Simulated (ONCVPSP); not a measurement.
## Fr: ONCV pseudisation with PBE, scalar-relativistic reference atom.

Input for ONCVPSP 4.0.1:

```
# ATOM AND REFERENCE CONFIGURATION
# atsym  z   nc   nv     iexc    psfile
  Fr 87.00   13    3        4      upf
#
#   n    l    f
    1    0    2.00
    2    0    2.00
    2    1    6.00
    3    0    2.00
    3    1    6.00
    3    2   10.00
    4    0    2.00
    4    1    6.00
    4    2   10.00
    4    3   14.00
    5    0    2.00
    5    1    6.00
    5    2   10.00
    6    0    2.00
    6    1    6.00
    6    2    1.00
#
# PSEUDOPOTENTIAL AND OPTIMIZATION
# lmax
    3
#
#   l,   rc,      ep,       ncon, nbas, qcut
    0    1.80    0.00    4    9    3.50
    1    2.55    0.00    4    8    3.30
    2    4.00    0.00    3    8    2.80
    3    3.40    0.08    4    9    3.00
#
# LOCAL POTENTIAL
# lloc, lpopt,  rc(5),   dvloc0
    4    1    1.60    0.00
#
# VANDERBILT-KLEINMAN-BYLANDER PROJECTORs
# l, nproj, debl
    0    2    0.70
    1    2    1.40
    2    2    3.00
    3    1    1.70
#
# MODEL CORE CHARGE
# icmod, fcfact, rcfact
    3    5.00    1.50
#
# LOG DERIVATIVE ANALYSIS
# epsh1, epsh2, depsh
   -3.00    5.00    0.02
#
# OUTPUT GRID
# rlmax, drl
    6.00    0.01
#
# TEST CONFIGURATIONS
# ncnf
    4
# nvcnf
#   n    l    f
    4
    6    0    2.00
    6    1    6.00
    6    2    0.00
    7    0    1.00
#
    3
    6    0    2.00
    6    1    6.00
    6    2    0.00
#
    4
    6    0    2.00
    6    1    6.00
    6    2    0.00
    7    0    0.50
#
    4
    6    0    2.00
    6    1    5.00
    6    2    0.00
    7    0    1.00
#
```

Command:

```bash
oncvpsp.x < Fr.dat > Fr.out
```

Resulting log (shortened: citation, most of the input echo, consistency checks and plot data are left out):

```
ONCVPSP  (Optimized Norm-Conservinng Vanderbilt PSeudopotential)
scalar-relativistic version 4.0.1

#   n    l    f        energy (Ha)
    1    0    2.00    -3.7271531E+03
    2    0    2.00    -6.8184632E+02
    2    1    6.00    -5.7608502E+02
    3    0    2.00    -1.6820903E+02
    3    1    6.00    -1.3841681E+02
    3    2   10.00    -1.1040956E+02
    4    0    2.00    -4.0715420E+01
    4    1    6.00    -3.0969048E+01
    4    2   10.00    -2.0433307E+01
    4    3   14.00    -8.9970311E+00
    5    0    2.00    -8.1741545E+00
    5    1    6.00    -5.2987499E+00
    5    2   10.00    -2.1407546E+00
    6    0    2.00    -1.0680191E+00
    6    1    6.00    -4.7087001E-01
    6    2    1.00    -2.2405191E-02

Reference configufation results
  iterations    30
  all-electron total energy (Ha)   -2.42585288D+04

Begin loop to  construct optimized pseudo wave functions
and semi-local pseudopoentials for all angular momenta

WARNING wellstate: negative energy specified for n= 7 l=  0
WARNING scattering state with energy  0.25000000
WARNING will be used for the first projector

   Wellstate for l =  0  n =  7
     eigenvalue =   0.2500
     asymptotic potential =   0.7500
     half-point radius =  3.9663

Calculating optimized projector #   1

 for l=   0

    Fraction of norm inside rc  0.566908
    Optimizing pswf for qcut=   3.50 a_B^-1,  ecut=   6.13 Ha
    Residual kinetic energy error=  1.48D-02 Ha

    Energy error per electron        Cutoff
         Ha          eV             Ha
         0.01000     0.27211        7.16
         0.00100     0.02721       56.80
         0.00010     0.00272       73.55
         0.00001     0.00027       94.92

Calculating optimized projector #   2

 for l=   0

    Fraction of norm inside rc  0.120855
    Optimizing pswf for qcut=   3.50 a_B^-1,  ecut=   6.13 Ha
    Residual kinetic energy error=  1.09D-02 Ha

    Energy error per electron        Cutoff
         Ha          eV             Ha
         0.01000     0.27211        6.21
         0.00100     0.02721       16.69
         0.00010     0.00272       64.96
         0.00001     0.00027       97.68

   Wellstate for l =  1  n =  8
     eigenvalue =   0.9291
     asymptotic potential =   1.4291
     half-point radius =  5.7849

Calculating optimized projector #   1

 for l=   1

    Fraction of norm inside rc  0.694378
    Optimizing pswf for qcut=   3.29 a_B^-1,  ecut=   5.43 Ha
    Residual kinetic energy error=  9.81D-04 Ha

    Energy error per electron        Cutoff
         Ha          eV             Ha
         0.01000     0.27211        2.30
         0.00100     0.02721        5.43
         0.00010     0.00272       27.45
         0.00001     0.00027       33.55

Calculating optimized projector #   2

 for l=   1

    Fraction of norm inside rc  0.104864
    Optimizing pswf for qcut=   3.29 a_B^-1,  ecut=   5.43 Ha
    Residual kinetic energy error=  2.20D-03 Ha

    Energy error per electron        Cutoff
         Ha          eV             Ha
         0.01000     0.27211        2.82
         0.00100     0.02721        6.79
         0.00010     0.00272       21.57
         0.00001     0.00027       37.31

   Wellstate for l =  2  n = 10
     eigenvalue =   2.9776
     asymptotic potential =   3.4776
     half-point radius =  6.3117

Calculating optimized projector #   1

 for l=   2

    Fraction of norm inside rc  0.218249
    Optimizing pswf for qcut=   2.80 a_B^-1,  ecut=   3.93 Ha
    Residual kinetic energy error=  2.28D-06 Ha

    Energy error per electron        Cutoff
         Ha          eV             Ha
         0.01000     0.27211        1.27
         0.00100     0.02721        2.19
         0.00010     0.00272        2.96
         0.00001     0.00027        3.77

Calculating optimized projector #   2

 for l=   2

    Fraction of norm inside rc  0.223543
    Optimizing pswf for qcut=   2.80 a_B^-1,  ecut=   3.93 Ha
    Residual kinetic energy error=  5.12D-02 Ha

    Energy error per electron        Cutoff
         Ha          eV             Ha
         0.01000     0.27211       18.23
         0.00100     0.02721       32.01
         0.00010     0.00272       68.70

   Wellstate for l =  3  n =  5
     eigenvalue =   0.0800
     asymptotic potential =   0.5800
     half-point radius = 18.4707

Calculating optimized projector #   1

 for l=   3

    Fraction of norm inside rc  0.018987
    Optimizing pswf for qcut=   3.00 a_B^-1,  ecut=   4.50 Ha
    Residual kinetic energy error=  2.55D-04 Ha

    Energy error per electron        Cutoff
         Ha          eV             Ha
         0.01000     0.27211        1.08
         0.00100     0.02721        3.47
         0.00010     0.00272        7.26
         0.00001     0.00027       27.62

Construct Vanderbilt / Kleinmman-Bylander projectors

B matrix Hermiticity error, ll=   0
   1   2    1.5768E-04

  Orthonormal projector coefficients  8.4416E+00  2.6204E+00

B matrix Hermiticity error, ll=   1
   1   2   -1.0334E-04

  Orthonormal projector coefficients  4.6144E+00  9.1009E-01

B matrix Hermiticity error, ll=   2
   1   2   -4.7247E-05

  Orthonormal projector coefficients  3.3514E+00  7.7965E-01

Model core correction analysis
  based on d2Exc/dn_idn_j

d2excae - all-electron derivatives

   -2.250572D-02   -1.734755D-02   -1.530752D-03
   -1.734745D-02   -1.947401D-02   -4.128813D-03
   -1.530662D-03   -4.127953D-03   -1.930471D-02

d2excps - pseudofunction derivatives with no core correction

   -3.365463D-02   -2.261830D-02   -1.811745D-03
   -2.261995D-02   -2.111487D-02   -4.225862D-03
   -1.811735D-03   -4.225014D-03   -1.933962D-02

rms 2nd derivative error    4.506153E-03

rmatch, rhocmatch    1.5277    1.7673

Teter function model core charge with specified parameters

d2excps - pseudofunction derivatives with core correction

   -1.963819D-02   -1.484896D-02   -1.551965D-03
   -1.484893D-02   -1.623999D-02   -3.934065D-03
   -1.551883D-03   -3.933117D-03   -1.923482D-02

rms 2nd derivative error    1.863355E-03

Pseudoatom total energy  -19.550194

Diagnostic tests using Vanderbilt-Kleinman-Bylander pseudopotentials
  1 or more projectors used as specified by nproj input data

   l    rcore       rmatch      e in        delta e   norm test  slope test

   0   1.8062504   1.8610921  -1.0680191  -0.0000076   1.0000922   1.0001101
   0   1.8062504   1.8610921   0.2500000  -0.0000020   1.0003260   1.0003260

   1   2.5554115   2.6329993  -0.4708700  -0.0000015   1.0000524   1.0000594
   1   2.5554115   2.6329993   0.9291300   0.0000077   1.0002294   1.0002294

   2   4.0022977   4.1238161  -0.0224052  -0.0000014   0.9998746   1.0148444
run_diag: lschvkbbe ERROR   2   5   2  60  2.97759482E+00  3.05648900E+00
   2   4.0022977   4.1238161   2.9775948   0.0788942   0.0075223   0.0044187

   3   3.4053669   3.5087612   0.0800000   0.0000007   1.0000017   1.0000017

 Testing for bound ghosts
   n   l    E NL Schr. Eq   E Basis Diag.   E Cutoff

   1   0       -1.068027       -1.067818    106.66

   2   1       -0.470871       -0.470788     46.34

   3   2       -0.022407       -0.014853     21.42

 Testing for highly-localized positive-energy ghosts
       l    <radius>/rc     E Basis Diag.   E Cutoff

       0        0.272819        1.889240    106.66  WARNING - GHOST(+)

       1        0.954552        3.096187     46.34  WARNING - GHOST(+)

       2        0.933525        1.898917     21.42  WARNING - GHOST(+)

       3        0.999140        1.892009     33.24  WARNING - GHOST(+)

Test configuration 0

   n   l     f        eae           eps        diff
   1   0  2.0000-3727.15307501
   2   0  2.0000 -681.84632438
   2   1  6.0000 -576.08501537
   3   0  2.0000 -168.20903400
   3   1  6.0000 -138.41681255
   3   2 10.0000 -110.40956432
   4   0  2.0000  -40.71541978
   4   1  6.0000  -30.96904813
   4   2 10.0000  -20.43330741
   4   3 14.0000   -8.99703111
   5   0  2.0000   -8.17415449
   5   1  6.0000   -5.29874989
   5   2 10.0000   -2.14075460
   6   0  2.0000   -1.06801914   -1.06802674   -7.60D-06
   6   1  6.0000   -0.47087001   -0.47087147   -1.47D-06
   6   2  1.0000   -0.02240519   -0.02240663   -1.44D-06

    Total energies and differences
      AE_ref= -2.42585288D+04  AE_tst= -2.42585288D+04  dif=  0.00D+00
      PS_ref= -1.95501938D+01  PS_tst= -1.95501938D+01  dif=  1.03D-13
      PSP excitation error= -1.03D-13

Test configuration 1

   n   l     f        eae           eps        diff
   1   0  2.0000-3727.12866020
   2   0  2.0000 -681.82246251
   2   1  6.0000 -576.06114820
   3   0  2.0000 -168.18515106
   3   1  6.0000 -138.39292918
   3   2 10.0000 -110.38571366
   4   0  2.0000  -40.69153879
   4   1  6.0000  -30.94518012
   4   2 10.0000  -20.40946043
   4   3 14.0000   -8.97318746
   5   0  2.0000   -8.15046751
   5   1  6.0000   -5.27514736
   5   2 10.0000   -2.11750101
   6   0  2.0000   -1.04572810   -1.04543426    2.94D-04
   6   1  6.0000   -0.44863360   -0.44863397   -3.71D-07
   7   0  1.0000   -0.07972738   -0.07968932    3.81D-05

    Total energies and differences
      AE_ref= -2.42585288D+04  AE_tst= -2.42585996D+04  dif= -7.08D-02
      PS_ref= -1.95501938D+01  PS_tst= -1.96209960D+01  dif= -7.08D-02
      PSP excitation error=  1.55D-05

Test configuration 2

   n   l     f        eae           eps        diff
   1   0  2.0000-3727.32409134
   2   0  2.0000 -682.01783622
   2   1  6.0000 -576.25650501
   3   0  2.0000 -168.38054762
   3   1  6.0000 -138.58832229
   3   2 10.0000 -110.58110836
   4   0  2.0000  -40.88690573
   4   1  6.0000  -31.14053488
   4   2 10.0000  -20.60480503
   4   3 14.0000   -9.16852902
   5   0  2.0000   -8.34564629
   5   1  6.0000   -5.47022407
   5   2 10.0000   -2.31235274
   6   0  2.0000   -1.23991364   -1.23964191    2.72D-04
   6   1  6.0000   -0.63997185   -0.63999713   -2.53D-05

    Total energies and differences
      AE_ref= -2.42585288D+04  AE_tst= -2.42584513D+04  dif=  7.75D-02
      PS_ref= -1.95501938D+01  PS_tst= -1.94726850D+01  dif=  7.75D-02
      PSP excitation error= -6.12D-06

Test configuration 3

   n   l     f        eae           eps        diff
   1   0  2.0000-3727.22023978
   2   0  2.0000 -681.91402233
   2   1  6.0000 -576.15270152
   3   0  2.0000 -168.27672063
   3   1  6.0000 -138.48449747
   3   2 10.0000 -110.47728251
   4   0  2.0000  -40.78309841
   4   1  6.0000  -31.03673531
   4   2 10.0000  -20.50101194
   4   3 14.0000   -9.06473795
   5   0  2.0000   -8.24195977
   5   1  6.0000   -5.36660207
   5   2 10.0000   -2.20887286
   6   0  2.0000   -1.13689705   -1.13656962    3.27D-04
   6   1  6.0000   -0.53878084   -0.53874863    3.22D-05
   7   0  0.5000   -0.14720391   -0.14719610    7.82D-06

    Total energies and differences
      AE_ref= -2.42585288D+04  AE_tst= -2.42585432D+04  dif= -1.44D-02
      PS_ref= -1.95501938D+01  PS_tst= -1.95646420D+01  dif= -1.44D-02
      PSP excitation error=  2.62D-05

Test configuration 4

psatom: WARNING lschvkbb convergence error n,l,iter=   3   2   3
ea(ii),et,emin,emax -2.240663E-02 -2.464729E-02 -2.464729E-02 -2.464729E-02
run_config: WARNING for fully non-local PS atom, stg. 1
 WARNING no output for configuration 5
```

The run took about 5.5 s on one core of a shared server CPU.
